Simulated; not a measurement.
Ds, configuration [Rn] 5f14 6d9 7s1 (a chosen configuration; the ground configuration is not known).

Calculated with a radial shooting solver on a logarithmic mesh with Libxc functionals: scalar-relativistic Kohn-Sham, PW91, spin-polarised, spherical densities, finite nucleus; open shells are filled with parallel spins first (spin-orbit coupling, left out, can overturn this in heavy ions); Fermi nuclear charge, rms radius 6.05 fm (estimated from 0.836 A^(1/3) + 0.57 fm).

Energy parts (eV):
| part | energy |
|---|---|
| total | -1215731.10 |
| kinetic | 1583935.49 |
| electron-nucleus | -3217707.73 |
| Hartree | 436060.50 |
| exchange-correlation | -18019.37 |

Orbitals (lengths in bohr, moments of r in powers of bohr; <r^-3> diverges for s and p1/2):
orbital  occ.  eigenvalue (eV)      <r>      <r^2>  <r^-3>
1s up       1        -182929.7  0.01016  0.0001500       -
1s down     1        -182929.7  0.01016  0.0001500       -
2s up       1        -36900.59  0.04262   0.002185       -
2s down     1        -36900.55  0.04262   0.002185       -
2p up       3        -28090.82  0.04255   0.002232  106400
2p down     3        -28090.79  0.04255   0.002232  106400
3s up       1        -9832.792   0.1111    0.01419       -
3s down     1        -9832.774   0.1111    0.01419       -
3p up       3        -7475.741   0.1201    0.01679   27780
3p down     3        -7475.723   0.1201    0.01679   27780
3d up       5        -5986.421   0.1107    0.01431    2505
3d down     5        -5986.395   0.1107    0.01431    2505
4s up       1        -2772.375   0.2371    0.06346       -
4s down     1        -2772.341   0.2371    0.06346       -
4p up       3        -2009.056   0.2647    0.07954    7996
4p down     3        -2009.023   0.2647    0.07954    7996
4d up       5        -1442.091   0.2733    0.08579   678.2
4d down     5        -1442.054   0.2733    0.08579   678.2
4f up       7        -907.5672   0.2601    0.07802   159.0
4f down     7        -907.5317   0.2601    0.07802   159.0
5s up       1        -699.7404   0.4698     0.2468       -
5s down     1        -699.6698   0.4698     0.2468       -
5p up       3        -447.2822   0.5418     0.3293    2247
5p down     3        -447.2156   0.5418     0.3293    2247
5d up       5        -242.9628   0.6136     0.4265   166.8
5d down     5        -242.8895   0.6136     0.4264   166.8
5f up       7         -55.7796   0.7523     0.6616   27.23
5f down     7         -55.6479   0.7513     0.6597   27.28
6s up       1        -118.2187   0.9752      1.060       -
6s down     1        -117.9685   0.9741      1.057       -
6p up       3         -52.9539    1.231      1.702   417.9
6p down     3         -52.4606    1.227      1.690   421.3
6d up       5          -6.1596    1.943      4.486   14.80
6d down     4          -5.2604    1.943      4.515   15.07
7s up       1          -8.4773    2.635      7.897       -
7s down     0          -7.4620    2.675      8.188       -

The highest occupied level is 6d down at -5.260 eV. The configuration is held as typed, so some empty levels lie below it. Spin moment in Bohr magnetons: 2. The density falls to 0.001 e/bohr^3 at r = 4.42 bohr.

The calculation behind this needed 0.42 s of wall time on one thread (processor not recorded).
